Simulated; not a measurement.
Reaction: SiH2ICl (SMILES Cl[SiH2]I) → SiH2I (SMILES [SiH2]I, doublet) + Cl (doublet) (the Cl-Si bond breaks)
Each species at its own B3LYP-D3(BJ)/def2-TZVP minimum.

Total energies in hartree. Open shells are spin-unrestricted; no spin-orbit coupling. Correlated methods leave the cores frozen (noble-gas shells, and filled d and f shells in the p block). Past Kr the def2 sets carry scalar-relativistic core potentials. Spin-orbit terms, left out, reach several kcal/mol for Br and I, and more for heavier atoms.

```csv
species,HF/def2-TZVPP,CCSD(T)/def2-TZVPP,HF/def2-QZVPP,CCSD(T)/def2-QZVPP,CCSD(T)/def2-SVP,CCSDT(Q)/def2-SVP
1: SiH2ICl (SMILES [SiH2](Cl)I),-1046.37366,-1046.88568,-1046.39683,-1046.95926,-1046.46895,-1046.47041
"2: SiH2I (SMILES [SiH2]I, doublet)",-586.76672,-587.05282,-586.77689,-587.09100,-586.86705,-586.86824
3: Cl (doublet),-459.47685,-459.66464,-459.48954,-459.69535,-459.44599,-459.44629
```

Task: Work out the bond dissociation energy (electronic) in kJ/mol: take Hartree-Fock from def2-QZVPP, extrapolate the CCSD(T) correlation energy as X^-3 (X = 3, 4), and add CCSDT(Q) - CCSD(T) in def2-SVP. 1 hartree = 2625.5 kJ/mol.

Result: 
Species 1: correlation (64·(-0.56243) - 27·(-0.51202))/37 = -0.59922; step -0.00146; E1 = -1046.39683 + (-0.59922) + (-0.00146) = -1046.99751
Species 2: correlation (64·(-0.31411) - 27·(-0.28610))/37 = -0.33455; step -0.00119; E2 = -586.77689 + (-0.33455) + (-0.00119) = -587.11263
Species 3: correlation (64·(-0.20581) - 27·(-0.18779))/37 = -0.21896; step -0.00030; E3 = -459.48954 + (-0.21896) + (-0.00030) = -459.70880
-1·E1 +1·E2 +1·E3 = 0.17608 hartree = 462.3 kJ/mol.
